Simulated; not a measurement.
All-electron atom: Cf73+ in [Ar] 3d7.

All-electron calculation, scalar-relativistic Kohn-Sham, exchange-only LDA, spin-polarised, spherical densities, point nucleus; open shells are filled with parallel spins first (spin-orbit coupling, left out, can overturn this in heavy ions). Program: a radial shooting solver on a logarithmic mesh with Libxc functionals.

Energy parts (eV):
part                   energy
total              -742609.21
kinetic             929859.01
electron-nucleus  -1755213.61
Hartree              90886.26
exchange             -8140.87

Orbitals (lengths in bohr, moments of r in powers of bohr):
| orbital | occ. | eigenvalue (eV) | <r> |
|---|---|---|---|
| 1s up | 1 | -141260.4 | 0.01237 |
| 1s down | 1 | -141259.8 | 0.01237 |
| 2s up | 1 | -31419.03 | 0.05175 |
| 2s down | 1 | -31400.86 | 0.05173 |
| 2p up | 3 | -26473.75 | 0.04913 |
| 2p down | 3 | -26457.37 | 0.04910 |
| 3s up | 1 | -11684.50 | 0.1303 |
| 3s down | 1 | -11661.26 | 0.1304 |
| 3p up | 3 | -10300.25 | 0.1345 |
| 3p down | 3 | -10278.09 | 0.1346 |
| 3d up | 5 | -9325.186 | 0.1214 |
| 3d down | 2 | -9298.248 | 0.1215 |

The highest occupied level is 3d down at -9298.2 eV. Spin moment in Bohr magnetons: 3.

Timing: the run behind this took 0.15 s of wall time on one thread (processor not recorded).
